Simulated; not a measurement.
Question: Valence configurations of the uranium ion U3+ (all share [Rn]). Method: Dirac Kohn-Sham, BLYP, spin-unpolarised, spherical densities, finite nucleus; open shells fill j = l - 1/2 first; Fermi nuclear charge, rms radius 5.8571 fm; computed with a radial shooting solver on a logarithmic mesh with Libxc functionals. Order these by energy: 5f0.5 7s0.5 7p2; 5f2.5 7s0.5; 5f1.5 7s0.5 7p1; 5f2.5 7p0.5; 5f2.5 6d0.5; 5f2 6d1; 5f3; 5f1.5 6d0.5 7p1; 5f2 7s0.5 7p0.5; 5f2 7p1.

Answer: From the lowest, in eV above it: 5f3 0.000; 5f2.5 6d0.5 1.761; 5f2.5 7s0.5 2.265; 5f2 6d1 4.053; 5f2.5 7p0.5 4.565; 5f2 7s0.5 7p0.5 7.836; 5f2 7p1 10.226; 5f1.5 6d0.5 7p1 13.480; 5f1.5 7s0.5 7p1 14.576; 5f0.5 7s0.5 7p2 31.811. NIST lists [Rn] 5f3 as the ground configuration; this level of theory agrees among the configurations tried. The energies are those of spherical spin-averaged densities, not of single terms.

Timing: 10 timed runs behind this took 0.2 to 0.23 s of wall time each (median 0.22 s), on one thread (processor not recorded).
